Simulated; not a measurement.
The dubnium anion Db- inside a hard spherical wall (all orbitals vanish at R), configuration held at [Rn] 5f14 6d4 7s2 and not refilled when levels cross. Method: scalar-relativistic Kohn-Sham, r2SCAN, spin-polarised, spherical densities, finite nucleus; open shells are filled with parallel spins first (spin-orbit coupling, left out, can overturn this in heavy ions); meta-GGA in the generalised Kohn-Sham scheme; Fermi nuclear charge, rms radius 5.96 fm (estimated from 0.836 A^(1/3) + 0.57 fm); computed with a radial shooting solver on a logarithmic mesh with Libxc functionals. Eigenvalues in eV for spin up, with the zero of energy where the potential of the charges vanishes at infinity; a dash marks a level that is unbound or too diffuse for the functional's potential to be trusted. A positive occupied level is held by the wall or, in an anion where self-interaction has pushed it up, behind a barrier. The pressure on the wall is -dE/dV.

| R (bohr) | E (hartree) | kinetic (hartree) | e(6p) | e(5f) | e(7s) | e(6d) | e(7p, empty) | e(7d, empty) | pressure (GPa) |
|---|---|---|---|---|---|---|---|---|---|
| 20 | -39453.1847 | 49661.774 | -32.221 | -17.603 | -2.044 | 1.848 | 2.051 | 2.552 | 0.00103 |
| 15 | -39453.1836 | 49661.768 | -31.961 | -17.336 | -1.850 | 2.066 | 2.579 | 3.880 | 0.00366 |
| 12 | -39453.1815 | 49661.771 | -31.720 | -17.089 | -1.680 | 2.268 | 2.985 | 5.352 | 0.0208 |
| 10 | -39453.1766 | 49661.792 | -31.368 | -16.729 | -1.435 | 2.565 | 3.485 | 7.132 | 0.103 |
| 6 | -39453.0426 | 49662.412 | -27.834 | -13.044 | 1.285 | 5.610 | 8.315 | 19.024 | 8.25 |
| 3 | -39449.1510 | 49677.637 | -7.214 | 10.347 | 37.992 | 30.959 | 65.225 | 104.87 | 1620 |
| 1.5 | -39355.7786 | 50010.568 | 177.13 | 154.79 | 478.46 | 277.17 | 595.88 | 713.38 | 295000 |

Timing: 7 timed runs behind this took 0.29 to 0.53 s of wall time each (median 0.37 s), on one thread (processor not recorded).
